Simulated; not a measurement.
Reactions of `C#C[SiH2]N`.

Computed with an electronic-structure code on PBE0-D4/def2-TZVP structures; ΔE is electronic, products minus reactants. CCSD(T)/CBS is the MP2 limit (def2-TZVPP, def2-QZVPP) plus CCSD(T) − MP2 in def2-TZVPP, frozen cores. This one scheme is used for every species. Each species was taken in one conformer, which may not be the lowest.

(1) Order these by ΔE at CCSD(T)/CBS, lowest first. (Estimate.)
A. `C#C[SiH2]N` + H₂ → `C#C[SiH3]` + NH₃
B. `C#C[SiH2]N` + H₂O → `C#C[SiH2]O` + NH₃
C. `C#C[SiH2]N` + `[SiH3]Cl` → `N[SiH2][SiH2]Cl` + acetylene
D. `C#C[SiH2]N` + `F[SiH3]` → `N[SiH2][SiH2]F` + acetylene
E. `C#C[SiH2]N` → `N=C1C[SiH2]1`
F. `C#C[SiH2]N` + `O=CO` → `C#COC=O` + `N[SiH3]`
G. `C#C[SiH2]N` + `[SiH3]S` → `C#C[SiH2]S[SiH3]` + NH₃
H. `C#C[SiH2]N` + silanol → `N[SiH2]O[SiH3]` + acetylene

Largest T1 diagnostic: 0.016, for `O=CO`.

Answers

(1) H (-85.2 kJ/mol), B (-40.1 kJ/mol), G (-17.5 kJ/mol), A (+30.4 kJ/mol), C (+46.9 kJ/mol), D (+57.1 kJ/mol), E (+160.5 kJ/mol), F (+170.2 kJ/mol).

Wall-clock times of runs on species here: PBE0-D4/def2-TZVP vibrational analysis (17 runs), 0.15 s to 3.3 min each. They ran on 2 to 4 threads of various AMD EPYC, Arm Neoverse and Intel Xeon processors (where recorded). Some shared hosts; development build.
